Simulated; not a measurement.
Reactions of CH₇NO₂Si (`N[SiH2]C(O)O`).

Isolated molecules relaxed with PBE0-D4/def2-TZVP; ΔE leaves out vibrations. CBS: MP2 limit from def2 TZ/QZ plus the TZ coupled-cluster correction, frozen cores. This one scheme is used for every species, atoms too. For atomizations the MP2-based limit and the directly extrapolated one differ by several kJ/mol either way, and by 10 to 25 for some Ge, Se and Sn compounds, so smaller differences from it don't rank the levels. Functionals use def2-TZVPP. Open shells (•) are unrestricted, without spin–orbit coupling. Spin–orbit coupling would lower the free atoms: a little for C, O, Si. Elements past krypton have def2 core potentials. For Te outer-core shells are correlated without core-valence functions, so the limit isn't a true one: a few kJ/mol of doubt a bond, and 10 to 20 or more in all where bonds break to atoms. Each species was taken in one conformer, which may not be the lowest.

```tsv
reaction	HF/CBS(def2) (kcal/mol)	CCSD/CBS(def2) (kcal/mol)	r2SCAN-D4 (kcal/mol)	MP2/CBS(def2) (kcal/mol)	CCSD(T)/CBS(def2) (kcal/mol)
`N[SiH2]C(O)O` + ethanol → `CCO[SiH2]N` + `OCO`	-37.2	-31.7	-30.1	-31.7	-30.9
`N[SiH2]C(O)O` + silanol → `N[SiH2]O[SiH3]` + `OCO`	-43.0	-35.8	-33.7	-35.1	-34.6
`N[SiH2]C(O)O` + HCl → `OC(O)[SiH2]Cl` + NH₃	-11.1	-9.9	-10.2	-10.4	-9.8
`N[SiH2]C(O)O` + H₂ → `OC(O)[SiH3]` + NH₃	4.7	8.0	9.5	10.7	8.8
`N[SiH2]C(O)O` + H₂O → `O[SiH2]C(O)O` + NH₃	-11.9	-9.1	-9.6	-8.6	-8.8
`N[SiH2]C(O)O` + HCl → `OC(O)Cl` + `N[SiH3]`	3.4	7.8	6.3	7.6	7.9
`N[SiH2]C(O)O` → C• + 7 H• + N• + 2 O• + Si•	700.2	1007.1	1018.6	1040.3	1023.4
`N[SiH2]C(O)O` → `OCO` + `N[SiH]`	27.6	32.2	36.2	36.5	33.0
`N[SiH2]C(O)O` + `FC[TeH]` → `N[SiH2]C(F)[TeH]` + `OCO`	-4.0	-4.6	-3.7	-5.4	-4.7
`N[SiH2]C(O)O` + `N[Si](O)(O)O` → `N[SiH2]O[Si](N)(O)O` + `OCO`	-40.3	-35.7	-34.7	-35.5	-35.1
```

Largest T1 diagnostic: 0.015, for `N[SiH]`.

Wall times of runs on species here (2 to 15 atoms): PBE0-D4/def2-TZVPP single point (20 runs), 0.05 to 7 s each on 2 to 4 threads, plus one NVIDIA H100 GPU for one of the runs; PBE0-D4/def2-TZVP vibrational analysis (15 runs), 0.15 s to 2.6 min each on 2 to 4 threads. They ran on various AMD EPYC, Arm Neoverse and Intel Xeon processors (where recorded). Some hosts and some GPUs were shared with other jobs. The program was a development build.
